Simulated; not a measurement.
Values are calculated unless marked as measured or tabulated.
Problem. Excited configurations of the seaborgium ion Sg+: one electron is placed in a higher orbital outside [Rn] 5f14 6d3 7s1. The ground configuration is [Rn] 5f14 6d3 7s2. Level of theory: scalar-relativistic Kohn-Sham, PBE, spin-unpolarised, spherical densities, finite nucleus; Fermi nuclear charge, rms radius 5.97 fm (estimated from 0.836 A^(1/3) + 0.57 fm) (a radial shooting solver on a logarithmic mesh with Libxc functionals). Excitation = E - E(ground); binding = E(ion) - E, where the ion is the core of charge +2; n* = 2/sqrt(2 binding) in atomic units, and the quantum defect is n - n*.

outer orbital  excitation (eV)  binding (eV)     n*  quantum defect  eigenvalue (eV)  <r> (bohr)
6f                      14.245         3.671  3.850           2.150           -2.506       8.059
7p                       7.489        10.427  2.285           4.715           -7.740       3.886
7d                      12.653         5.263  3.216           3.784           -3.841       6.630

Estimate the row for 7f.

Solution. excitation (eV) 15.381; binding (eV) 2.535; n* 4.634; quantum defect 2.366; eigenvalue (eV) -1.880; <r> (bohr) 13.70. The Delta-SCF ionisation energy is 17.916 eV (NIST Atomic Spectra Database: 17.1 eV, semi-empirical). Self-interaction in the functional shifts the binding energies and quantum defects, so they are the method's values and not measured ones. Spin polarisation and multiplet splitting are left out, so open shells lie too high by an amount that depends on their filling. Spin-orbit splitting is averaged out at the scalar-relativistic level.

Beside tabulated values, note that spin-unpolarised runs miss the spin-polarisation part of the exchange energy of open shells, and scalar-relativistic runs lack spin-orbit coupling.

Timing: 6 timed runs behind this needed 0.21 to 0.25 s of wall time each (median 0.22 s), on one thread (processor not recorded).
